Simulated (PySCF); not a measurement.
CH₅FO₂Si₂. Atoms are numbered in the order given.

```xyz
11

O      1.1295     1.1494     0.9153
C      1.8725     0.9300    -0.0075
O      1.6557     0.0222    -0.9581
Si     0.2521    -0.9974    -0.9082
Si    -1.5793     0.0934     0.0836
F     -1.5525    -0.1338     1.6963
H      2.8282     1.4688    -0.1763
H      0.0248    -1.3303    -2.3391
H      0.6260    -2.2291    -0.1596
H     -2.8341    -0.5450    -0.4162
H     -1.6078     1.5424    -0.2437
```
Charge 0, spin multiplicity 1.

Geometry optimised at B3LYP-D3(BJ)/def2-SVP. The structure was generated by enumeration, and PubChem lists no compound with its InChIKey, so it may never have been made. One conformer was computed; it need not be the lowest.

These are B3LYP/def2-TZVP (PySCF) values and carry that method's errors.

ESP charges are fitted to the potential on shells at 1.4 to 2.0 van der Waals radii. Atomic charges (e):

```tsv
atom	meta-Löwdin	Löwdin	IAO	ESP fit	Mulliken
O1	-0.44	0.11	-0.44	-0.45	-0.31
C2	0.43	-0.46	0.42	0.51	0.26
O3	-0.54	0.12	-0.57	?	-0.33
Si4	0.59	0.19	0.68	0.36	0.33
Si5	0.74	0.10	0.84	0.37	0.47
F6	-0.50	-0.03	-0.54	?	-0.33
H7	0.11	0.12	0.13	0.06	0.11
H8	-0.09	-0.03	-0.12	?	-0.04
H9	-0.09	-0.03	-0.12	?	-0.03
H10	-0.12	-0.05	-0.15	?	-0.07
H11	-0.10	-0.04	-0.13	?	-0.05
```

Question: Complete the blanks. (The exact figures need the calculation; the answer reports its results.)

Answer: 
- O3, ESP fit: -0.38
- F6, ESP fit: -0.23
- H8, ESP fit: -0.07
- H9, ESP fit: -0.04
- H10, ESP fit: -0.09
- H11, ESP fit: -0.04

Question: Give the Mayer and Wiberg (Löwdin basis) orders of the bonds. (Estimate from the structure and the level; the computed values follow.)

Answer: 
| bond | Mayer | Wiberg |
|---|---|---|
| O1–C2 | 1.97 | 2.73 |
| C2–O3 | 1.18 | 1.82 |
| O3–Si4 | 0.92 | 1.28 |
| Si4–Si5 | 0.92 | 1.09 |
| Si5–F6 | 1.05 | 1.70 |
| C2–H7 | 0.94 | 0.88 |
| Si4–H8 | 0.93 | 0.94 |
| Si4–H9 | 0.93 | 0.94 |
| Si5–H10 | 0.92 | 0.94 |
| Si5–H11 | 0.92 | 0.94 |
